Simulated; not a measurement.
A set of 12 reactions (redistribution), with CCSD(T)/CBS values in kJ/mol:

| reaction | ΔE |
| --- | --- |
| `F[SiH2][SbH2]` + `CCC[TeH]` → `CC[SiH2][SbH2]` + `FC[TeH]` | 190.3 |
| `C[S][Zn][NH2]` + `C[Si](F)(F)Cl` → `[CH3][Zn][NH2]` + `CS[Si](F)(F)Cl` | 54.3 |
| `O[Si](F)(Cl)CS` + `CO[SiH2][SiH3]` → `O[SiH](F)CS` + `CO[SiH2][SiH2]Cl` | 20.8 |
| `B[SiH](C)CF` + `CN(C)[SiH3]` → `BN(C)C` + `C[SiH]([SiH3])CF` | -145.1 |
| `[F][GeH2][AlH2]` + `[GaH2][SeH]` → `[F][GeH2][GaH2]` + `[AlH2][SeH]` | -21.6 |
| `F[Si](F)(F)F` + `[SH][Ga]([SH])[Br]` → `F[Si](F)(F)Br` + `[F][Ga]([SH])[SH]` | 111.9 |
| `[GaH2][CH2][GeH3]` + `O[SiH2]S[SiH3]` → `O[SiH2][S][GeH3]` + `[SiH3][CH2][GaH2]` | 1.8 |
| `[CH3][AlH][B](C)F` + `C[Se][SiH2]S` → `C[Se]B(C)F` + `[CH3][AlH][SiH2]S` | -50.1 |
| `CO[SiH2][NH][GeH3]` + `BC(C)=N` → `C[C](=N)[GeH3]` + `BN[SiH2]OC` | -109.7 |
| `O[SiH]([SiH3])Cl` + `C[CH2][Ge][OH]` → `CC[SiH](O)[SiH3]` + `[OH][Ge][Cl]` | -43.1 |
| `N[SiH](S)CCl` + `N=C([SiH3])Cl` → `N[SiH](S)Cl` + `N=C([SiH3])CCl` | -110.2 |
| `[CH3][Sn][OH]` + `[NH2][Ta]([NH2])(=[O])[F]` → `[CH3][Sn][F]` + `[NH2][Ta]([NH2])(=[O])[OH]` | 0.8 |

Computed with an electronic-structure code on PBE0-D4/def2-TZVP structures; ΔE is electronic, products minus reactants. CCSD(T)/CBS is the MP2 limit (def2-TZVPP, def2-QZVPP) plus CCSD(T) − MP2 in def2-TZVPP, frozen cores. Functionals use def2-TZVPP. B3LYP here is the variant with VWN-RPA as its local correlation; programs differ in this. def2 core potentials past Kr. For Br, Ga, Ge, Sb, Se, Sn, Ta, Te outer-core shells are correlated without core-valence functions, which leaves a few kJ/mol of doubt a bond. Scalar relativity is left out up to krypton. Each species was taken in one conformer, which may not be the lowest.

Question: Give the mean, mean absolute and largest difference (level minus CCSD(T)/CBS, kJ/mol) for: PBE-D4, PBE0-D4, B3LYP-D4, ωB97X-V, B2PLYP, PBE, PBE0, B3LYP, MP2/def2-TZVPP, CCSD/def2-TZVPP, HF/def2-QZVPP, MP2/def2-QZVPP, MP2/CBS(def2), CCSD/CBS(def2). (Estimate.)

Answer: The calculation gave: 
```csv
level,mean,mean absolute,largest
PBE-D4,-4.9,8.9,-25.6
PBE0-D4,-3.3,5.0,-17.1
B3LYP-D4,-2.1,4.3,-12.5
ωB97X-V,-1.9,3.4,-10.8
B2PLYP,-1.1,2.1,-7.0
PBE,-5.0,8.4,-23.5
PBE0,-3.4,4.6,-15.1
B3LYP,-2.4,4.0,-11.1
MP2/def2-TZVPP,0.3,2.6,-7.2
CCSD/def2-TZVPP,0.4,1.8,-3.9
HF/def2-QZVPP,3.5,9.9,22.4
MP2/def2-QZVPP,0.4,2.1,9.0
MP2/CBS(def2),0.5,2.3,9.7
CCSD/CBS(def2),0.6,1.8,4.5
```

The largest T1 diagnostic in the set is 0.020, for `[NH2][Ta]([NH2])(=[O])[F]` (customary mark 0.02).

CCSD(T)/CBS is a level of theory with its own doubt, and the functionals carry their triple-zeta basis error, so these figures describe this set and don't rank the functionals.

Wall times of runs on species here (4 to 15 atoms): PBE-D4/def2-TZVPP single point (48 runs), 0.85 to 9 s each on 2 to 4 threads, plus one NVIDIA H100 GPU for 2 of the runs; wB97X-V/def2-TZVPP single point (48 runs), 2.4 to 17 s each on 2 to 4 threads, plus one NVIDIA H100 GPU for 2 of the runs; MP2/def2-QZVPP single point (43 runs), 4.8 to 55 s each on 2 to 4 threads, plus one NVIDIA H100 GPU for 3 of the runs; CCSD(T)/def2-TZVPP single point (46 runs), 3.3 s to 8.8 min each on 2 to 4 threads, plus one NVIDIA H100 GPU for 5 of the runs. They ran on various AMD EPYC, Arm Neoverse and Intel Xeon processors (where recorded). Some hosts and some GPUs were shared, and the program was a development build.
